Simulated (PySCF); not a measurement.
A PySCF script (with the pyscf-properties extension) for the NMR shieldings of `C#[C][Al]([Br])[CH2]C=C`, C5H6AlBr, on a GFN2-xTB geometry:

```python
import basis_set_exchange as bse
import numpy as np
from pyscf import gto, dft
from pyscf.prop import nmr

atoms = """
C     3.086640   -0.419423    0.322387
C     2.105432    0.089297   -0.172320
Al    0.624705    0.964332   -1.062846
Br    1.171626    2.378146   -2.746805
C    -1.298300    0.673265   -0.574553
C    -1.240618   -0.007312    0.751268
C    -1.174471   -1.318994    0.923203
H     3.928477   -0.871768    0.769115
H    -1.794276    0.028217   -1.313221
H    -1.882266    1.601610   -0.517256
H    -1.222887    0.645813    1.615965
H    -1.187441   -1.998993    0.086067
H    -1.121008   -1.763703    1.901269
"""
names = dict.fromkeys(["C", "Al", "Br", "H"], "pcSseg-1")
basis = {el: gto.basis.parse(bse.get_basis(n, elements=[el], fmt="nwchem")) for el, n in names.items()}
mol = gto.M(atom=atoms, basis=basis, charge=0, verbose=0)
mf = dft.RKS(mol, xc="PBE0")
mf.grids.level = 2
mf.grids.alignment = dft.numint.BLKSIZE   # the property module wants whole blocks of grid points
mf.conv_tol = 1e-9
mf.kernel()

calc = nmr.RKS(mf)   # GIAO
C = mf.mo_coeff
Co = C[:, mf.mo_occ > 0]
resp = mf.gen_response(singlet=True, hermi=2)
def vind(x):   # induced exchange potential for any number of trial vectors
    d = np.einsum("pi,xij,qj->xpq", C, 2 * x.reshape(-1, C.shape[1], Co.shape[1]), Co, optimize=True)
    return np.einsum("xpq,pi,qj->xij", resp(d - d.transpose(0, 2, 1)), C, Co, optimize=True).ravel()
mo1, _ = nmr.rhf.solve_mo1(calc, with_cphf=vind)
sigma = calc.kernel(mo1)
for i, s in enumerate(sigma):   # ppm
    w = np.linalg.eigvalsh((s + s.T) / 2)
    print("%2d %-2s iso %8.1f  s11 %8.1f  s22 %8.1f  s33 %8.1f" % (i, mol.atom_pure_symbol(i), w.mean(), *w))
```

Q: What does it print?

A: 
```
 0 C  iso     77.3  s11     -9.2  s22     -6.1  s33    247.1
 1 C  iso     92.1  s11     -5.7  s22     -2.8  s33    284.6
 2 Al iso    363.6  s11    314.7  s22    372.5  s33    403.6
 3 Br iso   2510.2  s11   2129.1  s22   2612.7  s33   2788.7
 4 C  iso    158.8  s11    138.2  s22    153.0  s33    185.2
 5 C  iso     44.7  s11    -76.1  s22     47.3  s33    162.8
 6 C  iso     65.9  s11    -49.2  s22     88.4  s33    158.6
 7 H  iso     29.6  s11     24.3  s22     24.7  s33     39.8
 8 H  iso     29.5  s11     25.8  s22     29.0  s33     33.7
 9 H  iso     29.6  s11     25.6  s22     28.9  s33     34.4
10 H  iso     25.6  s11     23.1  s22     25.6  s33     28.0
11 H  iso     26.3  s11     22.5  s22     26.1  s33     30.4
12 H  iso     26.4  s11     23.0  s22     25.9  s33     30.2
```

These numbers come from an equivalent density-fitted implementation of the same equations, which agrees with the script to about 0.01 ppm for H and up to a few tenths of a ppm for heavy atoms, so last digits may differ.

Relativistic effects, spin–orbit coupling among them, are left out; they matter for Br and for the light atoms bonded to it.

Size and cost of the density-fitted run: 180 basis functions, 50 s wall time on 1 thread of an Arm Neoverse N1, shared host; peak memory 0.86 GiB.
